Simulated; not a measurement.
```yaml
crystal:
  periodic: [false, false, false]
  atoms:
    - {symbol: C, position_ang: [0.695098, -1.353324, -2.588153]}
    - {symbol: N, position_ang: [0.509029, -1.047536, -1.185546]}
    - {symbol: C, position_ang: [1.165063, -1.992010, -0.318148]}
    - {symbol: Hf, position_ang: [-0.554204, 0.613071, -0.777429]}
    - {symbol: F, position_ang: [-0.092176, 2.054795, -1.960822]}
    - {symbol: Se, position_ang: [-3.008740, -0.243928, -1.061020]}
    - {symbol: N, position_ang: [-0.251800, 1.143307, 1.144506]}
    - {symbol: C, position_ang: [-0.646592, 0.253696, 2.212508]}
    - {symbol: C, position_ang: [0.320471, 2.378453, 1.623476]}
    - {symbol: H, position_ang: [1.757705, -1.352441, -2.866787]}
    - {symbol: H, position_ang: [0.191531, -0.615107, -3.224675]}
    - {symbol: H, position_ang: [0.278144, -2.336441, -2.843824]}
    - {symbol: H, position_ang: [2.248380, -2.020826, -0.501572]}
    - {symbol: H, position_ang: [1.012900, -1.727326, 0.730295]}
    - {symbol: H, position_ang: [0.778731, -3.009358, -0.469755]}
    - {symbol: H, position_ang: [-3.555190, 1.074750, -0.699200]}
    - {symbol: H, position_ang: [0.214331, -0.054036, 2.822936]}
    - {symbol: H, position_ang: [-1.119157, -0.651143, 1.815450]}
    - {symbol: H, position_ang: [-1.378681, 0.728503, 2.880060]}
    - {symbol: H, position_ang: [1.225161, 2.197903, 2.220554]}
    - {symbol: H, position_ang: [-0.387582, 2.930065, 2.257626]}
    - {symbol: H, position_ang: [0.597576, 3.028923, 0.789511]}
basis:
  gaussian: {orbitals: cc-pVTZ-PP}
hamiltonian: {xc: {name: r2SCAN0}, dispersion: d3bjatm, pseudopotentials: {relativity: none}}
```

```sh
$ dft run in.yaml --threads 4 --pin off --events-out ev --progress --plain --max-ram 66560MiB --backend cpu
```

Output, abridged:

```
Functional definition: r2SCAN0
Error: <dir> the basis set cc-pVTZ-PP has no functions for C
```

Q: Something in this input is off. What?

A: The basis set is misnamed or doesn't suit the job. The program refused the input.
